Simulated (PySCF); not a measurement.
Species: C₃H₈O₃SSi.
Structure used (PBE0-D3(BJ)/def2-SVP), in Å, numbered top down from 1:
```xyz
16
C3H8O3SSi angstrom
C     -1.9760    0.8375    0.4349
S     -1.1682   -0.7384    0.2373
O     -0.0971   -0.7932    1.2485
O     -2.2077   -1.7575    0.2267
C     -0.4039   -0.7029   -1.3278
C      0.9118   -0.4853   -1.5414
O      1.8762   -0.1496   -0.7223
Si     2.1677    0.3511    0.8874
H     -2.4707    0.7855    1.4150
H     -2.7196    0.9611   -0.3622
H     -1.2263    1.6385    0.4197
H     -1.0498   -0.9875   -2.1593
H      1.2687   -0.5983   -2.5750
H      3.5101    0.9784    0.6936
H      2.3255   -0.7786    1.8303
H      1.2410    1.4367    1.3053
```

Computed with PySCF at PBE0/pcSseg-1, non-relativistic, on one gas-phase PBE0-D3(BJ)/def2-SVP geometry that isn't relaxed in the solvent. The solvent is an IEF-PCM continuum (Bondi radii, 1.10 Å for H, scaled by 1.2). The model holds no explicit solvent molecules, cavitation or dispersion.

```json
{"run": "gas", "E − E(gas) (kJ/mol)": "0.00", "HOMO (eV)": "-7.82", "HOMO–LUMO gap (eV)": "6.92", "dipole (D)": "3.91"}
{"run": "P", "E − E(gas) (kJ/mol)": "-15.38", "HOMO (eV)": "-7.73", "HOMO–LUMO gap (eV)": "6.94", "dipole (D)": "4.37"}
{"run": "Q", "E − E(gas) (kJ/mol)": "-33.63", "HOMO (eV)": "-7.66", "HOMO–LUMO gap (eV)": "6.95", "dipole (D)": "4.98"}
```

Question: The runs were made in cyclohexane and dichloromethane. Which run belongs to which solvent?

Answer: P = cyclohexane, Q = dichloromethane. The dielectric constants are 2.017 (cyclohexane), 8.93 (dichloromethane), and the energy falls further as ε rises. In this model the ground state sees the solvent through ε alone.

Question: How constant is the ratio of the lowering to (ε − 1)/(2ε + 1)?

Answer: 
```tsv
solvent	(ε − 1)/(2ε + 1)	E − E(gas) (kJ/mol)	ratio (kJ/mol)	polarisation term (kJ/mol)
cyclohexane	0.202	-15.38	-76.2	-16.44
dichloromethane	0.420	-33.63	-80.0	-38.95
```

The ratio changes by +5.0 % in size from cyclohexane to dichloromethane. The polarisation term is half the interaction of the solute with the induced surface charges.

Time and hardware: 3 timed runs behind this (PBE0/pcSseg-1 NMR shielding; inputs of 16 atoms) took 22 to 24 s of wall time each, on one thread of Arm Neoverse V2. The hosts were shared, so the times are rough.
